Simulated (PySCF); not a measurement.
Compound: C7H13NSi.
Numbering: `[H]/[N:1]=[CH:2]/[C@@H:3]([CH:4]1[CH2:5][CH2:6]1)[C@H:7]1[CH2:8][SiH2:9]1`

Cartesian coordinates in Å at the GFN2-xTB level; atoms count from 1:
```xyz
22
C7H13NSi angstrom
N     -0.5689    2.3073    1.2149
C     -0.1764    1.5670    0.2817
C     -0.1795    0.0814    0.4472
C     -1.0973   -0.5269   -0.6018
C     -2.5828   -0.4331   -0.4279
C     -1.8911   -1.7529   -0.2684
C      1.2114   -0.5245    0.3408
C      2.1032   -0.1872   -0.8652
Si     2.8030    0.3878    0.7863
H     -0.5565    3.3073    1.0217
H      0.1595    1.9293   -0.7000
H     -0.5811   -0.1333    1.4431
H     -0.7096   -0.4512   -1.6111
H     -3.1991   -0.2731   -1.2998
H     -2.9492    0.0586    0.4604
H     -2.0280   -2.5021   -1.0336
H     -1.8027   -2.1617    0.7269
H      1.1680   -1.5889    0.5545
H      1.7139    0.5343   -1.5694
H      2.5312   -1.0360   -1.3810
H      3.8840   -0.3827    1.3729
H      2.7373    1.8001    1.1069
```

NICS = −σ at a ghost point: NICS(0) at the centroid of the ring atoms, NICS(1) 1 Å to either side along the normal of their mean plane, zz for the tensor component along that normal. Level: GIAO PBE0/pcSseg-1 (PySCF, non-relativistic, gas phase) on the GFN2-xTB geometry, one conformer.

Ring bond lengths (Å), with Mayer bond orders in brackets: C4–C5 1.499 (0.95), C5–C6 1.499 (0.99), C6–C4 1.498 (0.96); C7–C8 1.537 (0.88), C8–Si9 1.884 (0.95), Si9–C7 1.888 (0.94).

Task: What do the NICS probes read (ppm)?

Result: 
| ring | type | NICS(0) | NICS(1), two faces | NICS(1)zz, two faces | rms pucker (Å) | centre to ring atoms, mean (Å) |
| --- | --- | --- | --- | --- | --- | --- |
| C4–C5–C6 | 3-membered carbocycle; formal bonds all single | -43.6 | -8.5 / -8.6 | -23.4 / -21.3 | 0.00 | 0.87 |
| C7–C8–Si9 | 3-membered ring with Si; formal bonds all single | -27.6 | -8.4 / -8.0 | -17.8 / -16.1 | 0.00 | 1.02 |

Task: What do they say, and how far can they be read as aromaticity?

Result: 
- C4–C5–C6: mean NICS(1)zz -22.3 ppm, shielded. C4, C5, C6 have four or more neighbours, and the NICS criterion for π rings isn't applied. NICS(0) lies 35 ppm below the mean NICS(1).
- C7–C8–Si9: mean NICS(1)zz -16.9 ppm, shielded. C7, C8, Si9 have four or more neighbours; no verdict on aromaticity is drawn. NICS(0) lies 19 ppm below the mean NICS(1).

Task: At the second NICS(1) probe listed for ring C7–C8–Si9, 1 Å off the ring, what do the in-plane components average?

Result: The isotropic value is a third of the trace: (3 × -8.0 − (-16.1))/2 = -3.9 ppm.

Task: Give the inner angles of the rings and the Hirshfeld charges of the ring atoms.

Result: 
- C4–C5–C6: C4 60.0° (-0.039 e), C5 60.0° (-0.093 e), C6 60.0° (-0.089 e); sum 180.0° against 180° for a flat convex ring.
- C7–C8–Si9: C7 65.8° (-0.109 e), C8 66.1° (-0.172 e), Si9 48.1° (+0.290 e); sum 180.0° against 180° for a flat convex ring.

The run took 95 s of wall time (with the writing of density and orbital grids) on one thread of an Arm Neoverse N1, shared host, and the process peaked at 1.0 GiB of memory. This is the whole shielding run at PBE0/pcSseg-1, SCF included.
